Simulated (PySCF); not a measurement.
## Structure from NMR data

Molecular formula: C₃H₇NO₂Si₂. Simulated spectra:

¹H NMR (300 MHz, computed): δ 5.44 (s, 1H), 5.22 (s, 3H), 2.56 (s, 3H).

¹³C{¹H} NMR (computed): δ 216.8, 210.1, 19.7.

Computed data (PySCF): coordinates at the GFN2-xTB level, GIAO PBE0/pcSseg-1 shieldings. Single conformer, non-relativistic Hamiltonian, isolated molecule, rapidly exchanging positions averaged.

Referencing at the same level of theory: ¹H, ¹³C against TMS.

Q: Which candidate is it?
A. C[Si@]([SiH3])(C#N)OC=O
B. CC1=N[SiH2]O[SiH2]C1=O
C. CC1=N[Si@@H](O[SiH3])C1=O

A: C. 

- The formula gives 3 degrees of unsaturation (1 ring in the answer).
- 3 carbon signals for 3 carbons: no two carbons are equivalent.
- Carbon types of the structure: 2 × C, 1 × CH3, leaving 4 H on heteroatoms.
- δC 216.8: carbonyl carbon.
- δC 210.1: C=N carbon.
- δC 19.7: methyl carbon; a saturated carbon with 1 carbon neighbour and no heteroatom attached.
- δH 5.22: hydrogen on a silicon bonded to O.
- δH 2.56: hydrogen on a methyl carbon.

The others: CC1=N[SiH2]O[SiH2]C1=O has carbons computed at 240.1, 195.0, 28.0; C[Si@]([SiH3])(C#N)OC=O has carbons computed at 166.9, 125.5, 3.6, with a different DEPT pattern.

Shifts are as computed. Against solution values, carbons near 30 ppm lie about +3 ppm off and those near 130 ppm about +5 ppm. Of 1309 compounds with measured shifts, 239 miss one by over three times the rms of a fit or turn the order of signals round; such compounds aren't used in these exercises. Multiplicities follow the n + 1 count of equivalent neighbours, as no J values were calculated; m marks all less simple cases, F and P coupling included.

Run times: 3 timed runs behind this (PBE0/pcSseg-1 NMR shielding; inputs of 15 atoms) needed 54 to 76 s of wall time each, on one thread of Arm Neoverse N1. The hosts were shared with other jobs.
